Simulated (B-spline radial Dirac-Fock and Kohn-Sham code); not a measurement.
Dipole and non-dipole photoemission parameters of Cm 3d5/2

System: the Cm atom, configuration [Rn] 5f7 6d1 7s2; threshold 4009.0 eV (tabulated edge). Method: Dirac-Hartree-Slater photoionisation with a Latter tail; cross sections with all multipoles, angular parameters from the dipole term and its interference with E2. Computed with a radial B-spline solver.

For linearly polarised light dσ/dΩ = σ/(4π) [1 + β P₂(cos θ) + (δ + γ cos²θ) sin θ cos φ], with θ from the polarisation vector and φ the angle between the beam and the projection of the electron momentum on the plane normal to the polarisation.

```
hν (eV)  σ (kb)      β       γ      δ
   6000    81.3  1.141  -0.133  0.044
   6050    79.3  1.147  -0.120  0.046
   6860    54.8  1.209   0.097  0.072
   8840    25.3  1.250   0.583  0.116
  10800       ?      ?       ?      ?
  12000    9.52  1.218   1.188  0.170
```

**Question.** Give the values at 10800 eV.

**Answer.** σ = 13.4 kb, β = 1.236, γ = 0.979, δ = 0.150.
